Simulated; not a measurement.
All-electron atom: Ac2+ in [Rn] 7s1. Method: scalar-relativistic Kohn-Sham, PBE, spin-unpolarised, spherical densities, finite nucleus; Fermi nuclear charge, rms radius 5.6697 fm; computed with a radial shooting solver on a logarithmic mesh with Libxc functionals.

Local quantities along the radius. ELF = 1/(1 + alpha^2) is the electron localisation function; alpha = (tau - tau_W)/tau_unif compares the Pauli kinetic energy density with that of the uniform gas. tau is taken from the large components.

```
   r/bohr * ELF (the largest magnitude, 0.999, reaches the edge; | marks zero)
 0.001706 |                                                      *
 0.002002 |                                                      *
  0.00233 |                                                      *
 0.002735 |                                                      *
 0.003209 |                                                      *
 0.003736 |                                                      *
 0.004384 |                                                      *
 0.005145 |                                                      *
 0.005989 |                                                     *
 0.007029 |                                                     *
 0.008248 |                                                   *
 0.009679 |                                                 *
  0.01127 |                                           *
  0.01322 |                                   *
  0.01552 |                         *
  0.01807 |                   *
   0.0212 |                  *
  0.02488 |                     *
  0.02896 |                            *
  0.03399 |                                   *
  0.03988 |                                       *
   0.0468 |                                       *
  0.05449 |                                  *
  0.06394 |                         *
  0.07504 |                   *
  0.08735 |                    *
   0.1025 |                             *
   0.1203 |                                    *
     0.14 |                                      *
   0.1643 |                              *
   0.1929 |                  *
   0.2263 |                 *
   0.2635 |                           *
   0.3092 |                                     *
   0.3628 |                                      *
   0.4224 |                               *
   0.4957 |                    *
   0.5817 |                 *
   0.6772 |                           *
   0.7947 |                                   *
   0.9326 |                                *
    1.094 |                       *
    1.274 |                   *
    1.495 |                        *
    1.755 |                                  *
    2.043 |                                     *
    2.397 |                             *
    2.813 |               *
    3.275 |        *
    3.843 |         *
     4.51 |                   *
    5.292 |                                   *
    6.161 |                                             *
     7.23 |                                                  *
    8.484 |                                                    *
    9.877 |                                                    *
```

On this mesh the ELF has minima near r = 0.021, 0.075, 0.23, 0.58, 1.3, 3.3 bohr, which separate the shells, and maxima near 0.040 (0.74), 0.14 (0.70), 0.36 (0.71), 0.79 (0.65), 2.0 (0.68).

The run behind this needed 0.16 s of wall time on one thread of Arm Neoverse V2. The host was shared, so the time is rough.
